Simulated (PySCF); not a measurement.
C5H5N3.
Atom-mapped SMILES: `[CH:1]#[C:2][CH2:3][n:4]1[cH:5][cH:6][n:7][n:8]1` (hydrogens: H9 on C1; H10, H11 on C3; H12 on C5; H13 on C6)

Cartesian coordinates in Å at the GFN2-xTB, normal-mode sample at 600 K level; atoms count from 1:
```
atom  x, y, z in Å
C1    -2.1610   -0.9876    1.4051
C2    -1.7458   -0.2927    0.5800
C3    -1.1799    0.5968   -0.4019
N4     0.2115    0.2823   -0.5737
C5     1.1938    0.3333    0.3868
C6     2.2855   -0.2092   -0.2581
N7     1.9864   -0.3017   -1.5590
N8     0.7303   -0.0172   -1.7423
H9    -2.6372   -1.4855    2.1886
H10   -1.4499    1.6596    0.0166
H11   -1.7622    0.2635   -1.3426
H12    1.0354    0.7462    1.3413
H13    3.3484   -0.4920   -0.0775
```

Computed with TDDFT PBE0/def2-SVPD, vertical, gas phase, core orbitals frozen in the response (PySCF 2.14.0, density-fitted response routines). The geometry is no minimum: it is one classical normal-mode sample at 600 K about the GFN2-xTB minimum, 0.73 eV above it at that level.

Ground-to-excited transition dipoles (e·a0, same axes as the geometry; the sign carries no meaning), for the states with f of 0.002 or more among the lowest 5:

| state | E (hartree) | μx | μy | μz |
| --- | --- | --- | --- | --- |
| S1 | 0.2017 | 0.083 | -0.170 | -0.051 |
| S2 | 0.2352 | -0.038 | -0.224 | -0.590 |
| S3 | 0.2442 | -0.377 | 0.144 | 0.257 |
| S4 | 0.2504 | -0.267 | -0.216 | 0.048 |
| S5 | 0.2522 | -0.200 | -0.014 | 0.121 |

**Question.** Work out the oscillator strengths.

**Answer.** f = (2/3) ΔE |μ|² with ΔE in hartree (27.2114 eV).

| state | \|μ\|² (au) | \|μ\| (D) | f |
| --- | --- | --- | --- |
| S1 | 0.038 | 0.50 | 0.005 |
| S2 | 0.399 | 1.61 | 0.063 |
| S3 | 0.229 | 1.22 | 0.037 |
| S4 | 0.120 | 0.88 | 0.020 |
| S5 | 0.055 | 0.60 | 0.009 |

**Question.** Which bond between heavy atoms lies closest to the direction of the S2 transition dipole?

**Answer.** C6–N7, at 19° from it; next N4–N8 at 27°.

**Question.** What angle do the transition dipoles of S2 and S4 make?

**Answer.** |cos θ| = |μa·μb| / (|μa| |μb|) = 0.14, so θ ≈ 82° (taken between 0 and 90°, since the signs are arbitrary).

**Question.** What peak molar absorption coefficient would the strongest computed level give as a lone Gaussian band 0.3 eV wide at half height?

**Answer.** ε(max) = 2.175×10⁸ f / FWHM, with the width in cm⁻¹. S2: 2.175×10⁸ × 0.0626 / 2420 ≈ 5600 L mol⁻¹ cm⁻¹.

Cost: about 90 s of CPU time on one thread (grids of density and orbitals included); the machine was shared, so the figure is rough.
